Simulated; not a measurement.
Values are calculated unless marked as measured or tabulated.
Question: Pa81+, 10 electrons, occupied as [Ne]. Level of theory: scalar-relativistic Kohn-Sham, PBE, spin-polarised, spherical densities, finite nucleus; Fermi nuclear charge, rms radius 5.6995 fm (a radial shooting solver on a logarithmic mesh with Libxc functionals). Some entries of the table are withheld. Estimate them.

| orbital | occ. | eigenvalue (hartree) | <r^2> (bohr^2) |
|---|---|---|---|
| 1s | 2 | -4454.987 | 0.0002696 |
| 2s | 2 | -1061.640 | (1) |
| 2p | 6 | (2) | 0.003450 |

Answer: 
(1) 2s <r^2> (bohr^2): 0.003926
(2) 2p eigenvalue (hartree): -935.3150

Timing: the run behind this took 0.08 s (wall time) on one thread (processor not recorded).
